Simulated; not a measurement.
C2H3BN, SMILES `C#C[B-]N` (lower singlet) (charge -1, multiplicity 1). This singlet lies 0.70 eV below the relaxed triplet at the level frozen-core SC-NEVPT2@CASSCF(2e,2o)/aug-cc-pVTZ.

Cartesian coordinates (Å):
```xyz
7

C      2.0049    -0.4213    -0.1732
C      0.9223     0.1571    -0.1047
B     -0.3771     0.9328    -0.0060
N     -1.5586     0.1769    -0.1881
H      3.0563    -0.6056    -0.1689
H     -1.5761    -0.8255    -0.3754
H     -2.4716     0.5856    -0.1434
```
Charge -1, spin multiplicity 1.

The restricted HF start is unstable towards unrestricted orbitals.

Problem. Give the natural occupations of the active orbitals, the CASSCF energy and the corrected energy for frozen-core SC-NEVPT2@CASSCF(2e,2o)/aug-cc-pVTZ // PBE0-D3(BJ)/def2-TZVPD.

Solution. 
| Item | Value |
|---|---|
| natural occupations | 1.94, 0.06 |
| CASSCF energy | -156.5913 Ha |
| corrected energy | -157.2064 Ha |
